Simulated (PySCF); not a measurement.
Isomers of C3H7PSi.

All values: PBE0/pcSseg-1 (PySCF) at GFN2-xTB geometries, gas phase, one conformer each.

Question: Rank by the highest Hirshfeld charge on any atom, lowest value first.
A. `[CH:1]#[C:2][Si@H:3]([CH3:4])[PH2:5]` with C2–Si3–P5–H -163° and -70°
B. `CC1=C([SiH3])P1`
C. `[CH3:1][C:2]#[C:3][SiH2:4][PH2:5]` with C3–Si4–P5–H 46° and -46°
D. `C[SiH](C)C#P`
E. `[CH3:1][SiH2:2][P:3]1[CH:4]=[CH:5]1` with C1–Si2–P3–C4 159°

Answer: E (+0.260 e), C (+0.298 e), B (+0.322 e), A (+0.335 e), D (+0.378 e).

Question: Rank by LUMO energy, highest first.
A. `[CH3:1][C:2]#[C:3][SiH2:4][PH2:5]` with C3–Si4–P5–H 46° and -46°
B. `[CH:1]#[C:2][Si@H:3]([CH3:4])[PH2:5]` with C2–Si3–P5–H -163° and -70°
C. `CC1=C([SiH3])P1`
D. `C[SiH](C)C#P`

Answer: A (-0.03 eV), B (-0.16 eV), C (-0.49 eV), D (-1.56 eV).

Question: Rank by the highest IAO charge on any atom, lowest value first.
A. `[CH3:1][C:2]#[C:3][SiH2:4][PH2:5]` with C3–Si4–P5–H 46° and -46°
B. `[CH:1]#[C:2][Si@H:3]([CH3:4])[PH2:5]` with C2–Si3–P5–H -163° and -70°
C. `[CH3:1][SiH2:2][P:3]1[CH:4]=[CH:5]1` with C1–Si2–P3–C4 159°
D. `C1([SiH3])=C(C)P1`
E. `C[SiH](C)C#P`

Answer: C (+0.551 e), A (+0.606 e), D (+0.623 e), B (+0.761 e), E (+0.931 e).

All values together:

```json
{"SMILES": "C#C[Si@H](C)P", "μ (D)": "0.88", "HOMO (eV)": "-7.45", "LUMO (eV)": "-0.16", "lowest IAO charge (e)": "-0.711 (C)", "highest IAO charge (e)": "+0.761 (Si)", "lowest Hirshfeld charge (e)": "-0.209 (C)", "highest Hirshfeld charge (e)": "+0.335 (Si)"}
{"SMILES": "C[SiH2]P1C=C1", "μ (D)": "1.10", "HOMO (eV)": "-6.22", "LUMO (eV)": "-0.49", "lowest IAO charge (e)": "-0.715 (C)", "highest IAO charge (e)": "+0.551 (Si)", "lowest Hirshfeld charge (e)": "-0.216 (C)", "highest Hirshfeld charge (e)": "+0.260 (Si)"}
{"SMILES": "C[SiH](C)C#P", "μ (D)": "1.11", "HOMO (eV)": "-7.75", "LUMO (eV)": "-1.56", "lowest IAO charge (e)": "-0.717 (C)", "highest IAO charge (e)": "+0.931 (Si)", "lowest Hirshfeld charge (e)": "-0.211 (C)", "highest Hirshfeld charge (e)": "+0.378 (Si)"}
{"SMILES": "CC#C[SiH2]P", "μ (D)": "2.45", "HOMO (eV)": "-7.16", "LUMO (eV)": "-0.03", "lowest IAO charge (e)": "-0.440 (C)", "highest IAO charge (e)": "+0.606 (Si)", "lowest Hirshfeld charge (e)": "-0.192 (C)", "highest Hirshfeld charge (e)": "+0.298 (Si)"}
{"SMILES": "CC1=C([SiH3])P1", "μ (D)": "1.90", "HOMO (eV)": "-6.64", "LUMO (eV)": "-0.49", "lowest IAO charge (e)": "-0.436 (C)", "highest IAO charge (e)": "+0.623 (Si)", "lowest Hirshfeld charge (e)": "-0.148 (C)", "highest Hirshfeld charge (e)": "+0.322 (Si)"}
```

Conformers: `[CH:1]#[C:2][Si@H:3]([CH3:4])[PH2:5]` with C2–Si3–P5–H -163° and -70°; `[CH3:1][SiH2:2][P:3]1[CH:4]=[CH:5]1` with C1–Si2–P3–C4 159°; `[CH3:1][C:2]#[C:3][SiH2:4][PH2:5]` with C3–Si4–P5–H 46° and -46°.

Timing: 5 timed runs behind this (PBE0/pcSseg-1 NMR shielding; inputs of 12 atoms) took 8.9 to 44 s of wall time each (median 16 s), on one thread of various AMD EPYC and Arm Neoverse processors (where recorded). Some hosts were shared with other jobs.
